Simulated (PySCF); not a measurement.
NICS in isomers of C7H4NOP.

Probes without a nucleus sit at each ring's centroid and 1 Å off its mean plane on both sides; NICS is minus the shielding there, NICSzz its component along the normal. Level: GIAO PBE0/pcSseg-1 (PySCF, non-relativistic, gas phase) on the GFN2-xTB geometries, one conformer each. Atom numbers follow the mapped SMILES.

**Question.** Order these rings by mean NICS(1)zz, lowest (most negative) first (ppm).
A. ring C3–C4–N5–C6–P7–C8 in `[CH:1]#[C:2][c:3]1[cH:4][n:5][cH:6][p:7][c:8]1[CH:9]=[O:10]`
B. ring C3–C4–C5–C6–P9–C10 in `[N:1]#[C:2][c:3]1[cH:4][cH:5][c:6]([CH:7]=[O:8])[p:9][cH:10]1`
C. ring C3–P4–C5–O7–C8 in `[CH:1]#[C:2][c:3]1[p:4][c:5]([CH3:6])[o:7][c:8]1[C:9]#[N:10]`

**Answer.** B (-24.4), A (-23.3), C (-21.6).

| SMILES | ring | NICS(0) | NICS(1) | NICS(1)zz | HOMA | rms pucker (Å) | ring atoms with four or more neighbours |
| --- | --- | --- | --- | --- | --- | --- | --- |
| N#Cc1ccc(C=O)pc1 | 6-membered ring with P; formal bonds all aromatic | -7.1 | -10.3 | -24.4 | 0.89 | 0.00 | 0 |
| C#Cc1cncpc1C=O | 6-membered ring with N and P; formal bonds all aromatic | -6.0 | -10.1 | -23.3 | 0.85 | 0.00 | 0 |
| C#Cc1pc(C)oc1C#N | 5-membered ring with O and P; formal bonds all aromatic | -11.2 | -10.3 | -21.6 | 0.46 | 0.00 | 0 |

NICS(0) gives another order. The isotropic NICS(1) gives another order. HOMA uses Krygowski's 1993 parameters. NICS(1) and NICS(1)zz are means over the two faces.

Run times: 3 timed runs behind this (PBE0/pcSseg-1 NMR shielding; inputs of 14 atoms) needed 41 s to 2.1 min of wall time each, on one thread of Arm Neoverse V2 (where recorded). Some hosts were shared with other jobs, which can slow a run.
